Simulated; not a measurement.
The numbers below are computed, except where a source is named.
All-electron atom: Sg I in [Rn] 5f14 6d4 7s2 (the NIST ground configuration).

Code: a radial shooting solver on a logarithmic mesh with Libxc functionals. Model: scalar-relativistic Kohn-Sham, r2SCAN, spin-unpolarised, spherical densities, finite nucleus; meta-GGA in the generalised Kohn-Sham scheme; Fermi nuclear charge, rms radius 5.97 fm (estimated from 0.836 A^(1/3) + 0.57 fm).

Energy parts (eV):
part                       energy
total                 -1100957.26
kinetic                1394896.18
electron-nucleus      -2878505.16
Hartree                 399359.55
exchange-correlation    -16707.82

Orbitals (lengths in bohr, moments of r in powers of bohr; r(90%) holds 90 % of the orbital's charge):
| orbital | occ. | eigenvalue (eV) | <1/r> | r(90%) | <r> | <r^2> |
|---|---|---|---|---|---|---|
| 1s | 2 | -165870.4 | 163.2 | 0.0205 | 0.01087 | 0.0001702 |
| 2s | 2 | -32920.64 | 38.59 | 0.0718 | 0.04557 | 0.002492 |
| 2p | 6 | -25656.10 | 29.10 | 0.0734 | 0.04465 | 0.002455 |
| 3s | 2 | -8696.790 | 13.95 | 0.174 | 0.1183 | 0.01607 |
| 3p | 6 | -6735.982 | 11.36 | 0.189 | 0.1262 | 0.01853 |
| 3d | 10 | -5398.040 | 10.31 | 0.179 | 0.1160 | 0.01570 |
| 4s | 2 | -2408.647 | 6.107 | 0.361 | 0.2529 | 0.07220 |
| 4p | 6 | -1771.083 | 5.123 | 0.402 | 0.2792 | 0.08851 |
| 4d | 10 | -1258.800 | 4.600 | 0.425 | 0.2884 | 0.09557 |
| 4f | 14 | -762.1848 | 4.249 | 0.421 | 0.2763 | 0.08823 |
| 5s | 2 | -585.0471 | 2.846 | 0.714 | 0.5077 | 0.2880 |
| 5p | 6 | -378.2820 | 2.380 | 0.822 | 0.5803 | 0.3778 |
| 5d | 10 | -197.0009 | 2.020 | 0.957 | 0.6620 | 0.4969 |
| 5f | 14 | -30.3591 | 1.523 | 1.33 | 0.8615 | 0.8815 |
| 6s | 2 | -92.2233 | 1.242 | 1.54 | 1.084 | 1.314 |
| 6p | 6 | -41.4448 | 0.9482 | 1.98 | 1.373 | 2.121 |
| 6d | 4 | -3.6857 | 0.5580 | 3.74 | 2.347 | 6.651 |
| 7s | 2 | -7.0417 | 0.4205 | 4.41 | 2.998 | 10.19 |

The highest occupied level is 6d at -3.686 eV. The electron density at the nucleus is 2.34e+07 e/bohr^3 (large components only). Summed over all electrons, <r^2> = 85.68 bohr^2, which gives a Langevin (diamagnetic) susceptibility term of -67.9 x 10^-6 cm^3/mol. The density falls to 0.001 e/bohr^3 at r = 4.81 bohr. For comparison, the ionisation energy in NIST's Atomic Spectra Database is 7.8 eV (semi-empirical). In exact Kohn-Sham theory the highest level is minus the ionisation energy, but local and semilocal functionals leave it too shallow, through self-interaction and a potential that decays too fast; potentials with the right tail come closer.

Beside tabulated values, note that spin-unpolarised runs miss the spin-polarisation part of the exchange energy of open shells, and scalar-relativistic runs lack spin-orbit coupling.

Cost: the calculation behind this took 0.18 s (wall time) on one thread (processor not recorded).
